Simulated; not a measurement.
Polarisabilities and homonuclear dispersion coefficients (atomic units). Method: scalar-relativistic Kohn-Sham, LDA (Slater exchange, Perdew-Wang correlation), spin-polarised, spherical densities, finite nucleus; open shells are filled with parallel spins first (spin-orbit coupling, left out, can overturn this in heavy ions); Fermi nuclear charge, rms radius of each element as measured or else 0.836 A^(1/3) + 0.57 fm; computed with a radial shooting solver on a logarithmic mesh with Libxc functionals. Response by self-consistent Sternheimer equations with the Hartree and adiabatic LDA kernel, the relativistic mass of each level held fixed and spin-orbit coupling left out. For heavy and open-shell atoms this level of theory can miss by tens of per cent. "Uncoupled" leaves out the induced potential. Quadrupole and octupole values are given only where no p, d or f shell is open.

species      configuration  alpha1 (bohr^3)  alpha1, uncoupled  alpha2 (bohr^5)  alpha3 (bohr^7)     C6       C8  recommended alpha1
At                [Hg] 6p5            41.44              67.72                -                -  513.6        -            42 +/- 4
Hg                    [Hg]            33.77              68.38            245.6             3940  328.1    12500      33.91 +/- 0.34
Pd               [Kr] 4d10            30.07              49.51            608.9             5491  218.9     9483       26.14 +/- 0.1
Rn                    [Rn]            35.63              60.15            305.3             5701  440.4    19500            35 +/- 2
Ba+               [Xe] 6s1            110.6              146.4             6257            31530   1150   128600                   -
Ho           [Xe] 4f11 6s2            140.1              272.5                -                -   1999        -          165 +/- 10
Cs                [Xe] 6s1            355.1              424.6            11860           384300   5802  1011000       400.9 +/- 0.7
U+            [Rn] 5f3 7s2            77.63              151.7                -                -      -        -                   -
Te2+     [Kr] 4d10 5s2 5p2            14.55              24.58                -                -  97.31        -                   -

Recommended values: Schwerdtfeger and Nagle, table of static dipole polarisabilities (2023 update), measured or computed.

Cost: 9 timed runs behind this took 1.3 to 2.6 s of wall time each (median 2 s), on one thread (processor not recorded).
